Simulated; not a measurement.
Results of a calculation; reference values are marked as such.
Problem. Species: the thorium ion Th2+. Configuration: [Rn] 5f1 6d1. Code: a radial shooting solver on a logarithmic mesh with Libxc functionals. Model: Dirac Kohn-Sham, PBE, spin-unpolarised, spherical densities, finite nucleus; open shells are shared between the two j in proportion to 2j + 1; Fermi nuclear charge, rms radius 5.7848 fm. Some entries of the table are withheld. Estimate them.

orbital      occ.  eigenvalue (eV)  <1/r> (bohr^-1)
1s1/2           2        -109673.1            117.8
2s1/2           2        -20323.71            29.65
2p1/2           2        -19601.78            29.63
2p3/2           4        -16169.17            22.22
3s1/2           2        -5098.836            10.82
3p1/2           2        -4766.790            10.73
3p3/2           4        -3980.632            8.776
3d3/2           4        -3443.783            8.678
3d5/2           6        -3282.414            8.275
4s1/2           2        -1287.771            4.631
4p1/2           2        -1138.425            4.524
4p3/2           4        -935.8437            3.850
4d3/2           4              (1)            3.667
4d5/2           6              (2)            3.526
4f5/2           6        -341.4302              (3)
4f7/2           8        -331.8766              (4)
5s1/2           2        -289.8488            2.034
5p1/2           2        -232.9220            1.922
5p3/2           4        -186.6191            1.675
5d3/2           4        -103.1199            1.448
5d5/2           6         -96.3397            1.396
6s1/2           2         -55.6015           0.8526
6p1/2           2         -39.5144           0.7527
6p3/2           4         -32.0031           0.6545
6d3/2         0.4         -14.0719           0.4496
5f5/2    0.428571         -13.9058           0.8223
6d5/2         0.6         -13.4747           0.4326
5f7/2    0.571429         -13.3066           0.8000

Solution. 
(1) 4d3/2 eigenvalue (eV): -694.9161
(2) 4d5/2 eigenvalue (eV): -657.4350
(3) 4f5/2 <1/r> (bohr^-1): 3.248
(4) 4f7/2 <1/r> (bohr^-1): 3.195

The run behind this took 0.27 s on one thread (processor not recorded).
